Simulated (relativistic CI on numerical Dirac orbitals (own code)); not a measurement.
**Cn XXXVII: computed level list**

Computed by Dirac-Coulomb-Breit CI, separate exchange-only KLI orbitals for each configuration, model QED (radiative potential, 1s self-energy scaled to tabulated hydrogen-like ionisation energies up to Z = 110 and extrapolated), unscaled Slater integrals (own radial code, finite nucleus).

Configurations in the expansion (outside the closed core [Kr] 4d10 4f14): 5s²5p⁶5d⁸, 5s²5p⁶5d⁷5f, 5s²5p⁵5d⁹, 5s²5p⁶5d⁷6s, 5s²5p⁶5d⁷5g, 5s²5p⁵5d⁸5f, 5s5p⁶5d⁹, 5s²5p⁶5d⁶5f6s, 5s²5p⁶5d⁷6p, 5s²5p⁵5d⁸5g, 5s5p⁶5d⁸5f, 5s²5p⁶5d⁶6s6p, 5s²5p⁶5d⁷6d, 5s²5p⁵5d⁸6s, 5s²5p⁶5d⁶5g6p, 5s²5p⁶5d⁷7p, 5s²5p⁶5d⁶6s², 5s²5p⁶5d⁵5f6s², 5s²5p⁶5d⁵5g6s², 5s²5p⁵5d⁶5f6s², 5p⁶5d¹⁰, 5p⁵5d¹⁰5f, 5p⁶5d⁹6s, 5p⁵5d¹⁰6s, 5p⁵5d⁹5f6s. Double excitations out of closed p, d and f shells are left out; levels of such configurations are missing from the list, as are those of other unlisted configurations, and high levels can miss mixing partners. These lack a partner that the ground configuration has and come out too high: 5s²5p⁵5d⁸5g.

The lowest level is 5s²5p⁶5d⁸ ³F4, with 84 % of that term; Hund's rules for 5s²5p⁶5d⁸ give ³F with J = 4, in agreement.

```csv
No.,Configuration,Term,J,E (eV),%,Next component (%),jj configuration (%)
1,5s²5p⁶5d⁸,³F,4,0.000,84,16 ¹G,5d5/2^4 (99)
2,5s²5p⁶5d⁸,¹D,2,2.907,48,43 ³P,5d5/2^4 (99)
3,5s²5p⁶5d⁸,¹S,0,10.340,52,48 ³P,5d5/2^4 (99)
4,5s²5p⁶5d⁸,³F,3,36.998,100,,5d3/2^3 5d5/2^5 (100)
5,5s²5p⁶5d⁸,³P,2,40.077,50,29 ³F,5d3/2^3 5d5/2^5 (99)
6,5s²5p⁶5d⁸,³P,1,41.326,99,,5d3/2^3 5d5/2^5 (99)
7,5s²5p⁶5d⁸,¹G,4,41.805,84,16 ³F,5d3/2^3 5d5/2^5 (99)
8,5s²5p⁶5d⁸,³F,2,76.526,62,31 ¹D,5d3/2^2 5d5/2^6 (99)
9,5s²5p⁶5d⁸,³P,0,84.882,52,48 ¹S,5d3/2^2 5d5/2^6 (99)
10,5d⁷(2G)5f,³G°,4,201.457,27,16 ⁵F°,5d5/2^3 5f5/2 (96)
11,5d⁷(2G)5f,³D°,3,201.835,21,15 5s²5p⁵5d⁹ ³D°,5d5/2^3 5f5/2 (78)
12,5d⁷(4F)5f,⁵G°,5,202.630,29,22 ³G°,5d5/2^3 5f5/2 (92)
13,5s²5p⁵5d⁹,¹D°,2,202.879,13,13 5s²5p⁶5d⁷5f ³F°,5d5/2^3 5f5/2 (72)
14,5s²5p⁶5d⁷5f,³F°,2,203.959,21,17 ³D°,5d5/2^3 5f5/2 (92)
15,5s²5p⁶5d⁷5f,³H°,6,204.671,24,22 ⁵H°,5d5/2^3 5f5/2 (94)
16,5d⁷(4F)5f,³I°,7,205.187,32,21 ³K°,5d5/2^3 5f5/2 (97)
17,5d⁷(2P)5f,³D°,1,205.449,56,12 ⁵D°,5d5/2^3 5f5/2 (92)
18,5s²5p⁵5d⁹,³F°,4,205.894,80,11 5s²5p⁶5d⁷5f ³F°,5p3/2^3 5d5/2^5 (80)
19,5d⁷(2P)5f,³G°,4,206.829,30,21 ¹G°,5d5/2^3 5f5/2 (90)
20,5s²5p⁵5d⁹,¹D°,2,207.065,22,18 5s²5p⁶5d⁷5f ³F°,5p3/2^3 5d5/2^5 (43)
21,5d⁷(2P)5f,³F°,3,207.741,30,29 ³G°,5d5/2^3 5f5/2 (92)
22,5s²5p⁵5d⁹,³D°,3,209.454,26,19 5s²5p⁶5d⁷5f ³F°,5d5/2^3 5f7/2 (46)
23,5d⁷(2D)5f,³P°,0,209.466,60,33 ⁵D°,5d5/2^3 5f5/2 (98)
24,5d⁷(2D)5f,³F°,3,211.807,33,17 ³G°,5d5/2^3 5f5/2 (93)
25,5d⁷(2D)5f,³H°,5,212.067,23,20 ³G°,5d5/2^3 5f5/2 (85)
26,5d⁷(4F)5f,³H°,6,212.170,45,28 ⁵G°,5d5/2^3 5f7/2 (94)
27,5d⁷(2D)5f,³P°,1,212.392,31,30 ³D°,5d5/2^3 5f5/2 (88)
28,5d⁷(4F)5f,⁵I°,8,212.711,54,39 ³K°,5d5/2^3 5f7/2 (99)
29,5d⁷(2D)5f,³G°,4,213.378,30,19 ³F°,5d5/2^3 5f5/2 (88)
30,5d⁷(2D)5f,³D°,2,213.529,30,23 ³F°,5d5/2^3 5f5/2 (90)
```

Energies count from the lowest computed level; ° marks odd parity. Percentages are summed over parent terms; the parents shown are those of the largest component, closed shells are left out there. Filled j subshells are mostly left out of the jj labels.

The mean weight of the leading LS term, summed over parents, in these 30 levels is 45 %, and that of the leading jj configuration (from the same eigenvectors) 90 %, so jj coupling describes them better and the LS labels are nominal.

At this charge energies of transitions that change n are usually good to better than 1 %, and those within a shell (Δn = 0) to a few per cent. Terms inside the open d or f shell come out 10 to 20 % too wide with unscaled integrals.

LS names give the leading component of a level, which can be under half, so a name can repeat, a term be missing and a line seem to break the LS rules.

Time and hardware: the run behind this took 10 s on one thread of Intel Xeon 6975P-C (Granite Rapids). The host was shared with other jobs, which can slow a run.
